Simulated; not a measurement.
Values are calculated unless marked as measured or tabulated.
Neutral rubidium, 37 electrons, occupied as [Ar] 3d10 4s2 4p5.75 5s1 4d0.25 (fractional occupations, a model configuration).

Code: a radial shooting solver on a logarithmic mesh with Libxc functionals. Model: scalar-relativistic Kohn-Sham, LDA (Slater exchange, Perdew-Wang correlation), spin-polarised, spherical densities, point nucleus; open shells are filled with parallel spins first (spin-orbit coupling, left out, can overturn this in heavy ions).

Energy parts (hartree):
| part | energy |
|---|---|
| total | -2977.50179 |
| kinetic | 3048.46109 |
| electron-nucleus | -7177.51053 |
| Hartree | 1248.55081 |
| exchange-correlation | -97.00317 |

Orbitals (lengths in bohr, moments of r in powers of bohr; <r^-3> diverges for s and p1/2; r(90%) holds 90 % of the orbital's charge):
orbital,occ.,eigenvalue (hartree),<r>,<1/r>,<r^-3>,r(90%)
1s up,1,-551.6735,0.04034,37.83,-,0.0722
1s down,1,-551.6722,0.04034,37.83,-,0.0722
2s up,1,-73.76085,0.1781,8.420,-,0.275
2s down,1,-73.75992,0.1781,8.420,-,0.275
2p up,3,-65.45466,0.1552,8.235,1642,0.253
2p down,3,-65.45353,0.1552,8.235,1642,0.253
3s up,1,-10.97466,0.5116,2.804,-,0.760
3s down,1,-10.97305,0.5116,2.804,-,0.760
3p up,3,-8.31113,0.5195,2.653,249.4,0.791
3p down,3,-8.30936,0.5195,2.653,249.4,0.791
3d up,5,-3.88994,0.5257,2.390,30.94,0.857
3d down,5,-3.88788,0.5255,2.390,30.95,0.857
4s up,1,-1.22841,1.447,0.9281,-,2.14
4s down,1,-1.21863,1.446,0.9290,-,2.14
4p up,3,-0.63845,1.714,0.7767,25.02,2.60
4p down,2.75,-0.62741,1.707,0.7791,25.17,2.59
5s up,1,-0.10908,4.837,0.2619,-,7.22
5s down,0,-0.08420,5.019,0.2551,-,7.63
5p up,0,-0.04257,6.754,0.1859,1.235,10.2
5p down,0,-0.02520,7.796,0.1622,0.8501,12.1
4d up,0.25,-0.01776,5.916,0.2438,0.2738,10.3
6s up,0,-0.00888,14.23,0.09137,-,21.3
6s down,0,-0.00585,16.16,0.08058,-,24.4
4d down,0,-0.00163,9.941,0.1680,0.1473,18.6

The highest occupied level is 4d up at -0.483 eV. The configuration is held as typed, so some empty levels lie below it. Spin moment in Bohr magnetons: 1.5.

Run time: the run behind this took 0.2 s of wall time on one thread (processor not recorded).
